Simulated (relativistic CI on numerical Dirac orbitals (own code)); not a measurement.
Line list: Electric-dipole lines, Og⁶⁺

Method of calculation: Dirac-Coulomb-Breit CI, KLI orbitals optimised for each configuration, QED by a radiative potential, unscaled Slater integrals (own radial code, finite nucleus).

Configuration list (outside the closed core [Rn] 5f14): 6d¹⁰7s², 6d¹⁰7s7p, 6d¹⁰7s7d, 6d⁹7s²6f, 6d⁹7s²7p, 6d¹⁰7s7f, 6d¹⁰7s6f, 6d¹⁰7s8s, 6d⁹7s²6g, 6d¹⁰7s8p, 6d¹⁰7p7d, 6d⁹7s²8s, 6d⁹7s²7d, 6d¹⁰7s9s, 6d¹⁰7s8d, 6d¹⁰7s5g, 6d⁹7s²8p, 6d¹⁰6f8s, 6d¹⁰6f7d, 6d¹⁰7s9p, 6d¹⁰7p², 6d⁹6f7p², 6d⁹7p³, 6d¹⁰6f², 6d⁹6f³, 6d⁹6f²7p, 6d¹⁰7d², 6d⁹6f7d², 6d⁹7p7d², 6d¹⁰6f7p, 6d¹⁰5g², 6d⁹5g²6f, 6d⁹5g²7p. Double excitations out of closed p, d and f shells are left out; levels of such configurations are missing from the list, as are those of other unlisted configurations, and high levels can miss mixing partners. These lack a partner that the ground configuration has and come out too high: 6d⁹7s²6g, 6d⁹7s²8s, 6d⁹7s²7d, 6d⁹7s²8p.

| λ vac (Å) | Lower | Upper | A (s⁻¹) | E lower (cm⁻¹) | E upper (cm⁻¹) |
| --- | --- | --- | --- | --- | --- |
| 171.24 | 6d¹⁰7s² ¹S0 [1] | 6d⁹7s²6f ¹P°1 [116] | 9.78e+11 | 0 | 583966 |
| 181.02 | 6d¹⁰7s² ¹S0 [1] | 6d⁹7s²8p ³P°1 [108] | 1.51e+11 | 0 | 552421 |
| 184.04 | 6d¹⁰7s² ¹S0 [1] | 6d⁹7s²8p ¹P°1 [104] | 1.40e+11 | 0 | 543375 |
| 186.35 | 6d¹⁰7s² ¹S0 [1] | 6d¹⁰7s9p ³P°1 [101] | 1.05e+11 | 0 | 536632 |
| 360.25 | 6d⁹7s²7p ³F°3 [5] | 6d⁹7s²7d ³F3 [53] | 1.81e+10 | 186915 | 464498 |
| 361.82 | 6d⁹7s²7p ³F°2 [8] | 6d⁹7s²7d ³G3 [82] | 3.08e+10 | 236895 | 513274 |
| 367.07 | 6d⁹7s²7p ³F°3 [5] | 6d⁹7s²7d ³G4 [47] | 3.19e+10 | 186915 | 459344 |
| 375.10 | 6d¹⁰7s7p ³P°1 [3] | 6d¹⁰7s7d ³D2 [25] | 3.47e+10 | 105561 | 372158 |
| 392.24 | 6d¹⁰7s6f ¹F°3 [18] | 6d¹⁰6f7p ¹G4 [127] | 2.49e+10 | 352023 | 606969 |
| 395.51 | 6d¹⁰7s6f ³F°4 [17] | 6d¹⁰6f7p ³G5 [119] | 2.90e+10 | 342850 | 595689 |
| 542.80 | 6d¹⁰7s6f ³F°2 [16] | 6d¹⁰7s5g ³G3 [95] | 1.88e+10 | 339128 | 523357 |
| 554.71 | 6d¹⁰7s6f ³F°3 [15] | 6d¹⁰7s5g ³G4 [90] | 1.14e+10 | 338812 | 519087 |
| 570.63 | 6d¹⁰7s6f ³F°4 [17] | 6d¹⁰7s5g ³G5 [88] | 1.43e+10 | 342850 | 518095 |
| 627.95 | 6d⁹7s²7p ³F°4 [11] | 6d⁹7s²7d ³G5 [55] | 1.46e+10 | 310563 | 469812 |
| 638.84 | 6d⁹7s²7p ³F°3 [24] | 6d⁹7s²7d ³G4 [98] | 1.18e+10 | 371224 | 527758 |
| 638.87 | 6d¹⁰7s7p ³P°2 [6] | 6d¹⁰7s7d ³D3 [29] | 1.31e+10 | 225478 | 382006 |
| 641.93 | 6d¹⁰7s7p ¹P°1 [7] | 6d¹⁰7s7d ¹D2 [30] | 1.22e+10 | 236166 | 391946 |
| 650.02 | 6d⁹7s²7p ³D°3 [14] | 6d⁹7s²7d ³F4 [60] | 1.01e+10 | 321744 | 475585 |
| 667.57 | 6d⁹7s²7p ³F°4 [11] | 6d⁹7s²8s ³D3 [49] | 8.40e+09 | 310563 | 460361 |
| 671.82 | 6d¹⁰7s7p ³P°2 [6] | 6d¹⁰7s8s ³S1 [26] | 1.32e+10 | 225478 | 374327 |

Terms are leading LS components. Brackets give the number of a level in order of energy, since labels repeat. The list gives strong lines, with weight on those to low levels, without lines whose two gauges differ by over a factor of 2.5, among the lowest 227 of 5387 levels, so that lines to higher ones, which can be the strongest, are missing. Levels whose partners in the same complex of configurations lie outside the list can be far off, and so can their lines. Rates are taken at the computed energies, electric ones in the length gauge.

At this charge configurations can still be misplaced by up to about 7 % of their energy. Levels and lines within the n = 5 or 6 shells can be off by up to 10 % or somewhat more, and those that change n by about 2 %, since core polarisation is missing.

LS names give the leading component of a level, which can be under half, so a name can repeat, a term be missing and a line seem to break the LS rules.

Run time: the run behind this took 11 s on one thread of Intel Xeon 6975P-C (Granite Rapids). The host was shared with other jobs, which can slow a run.
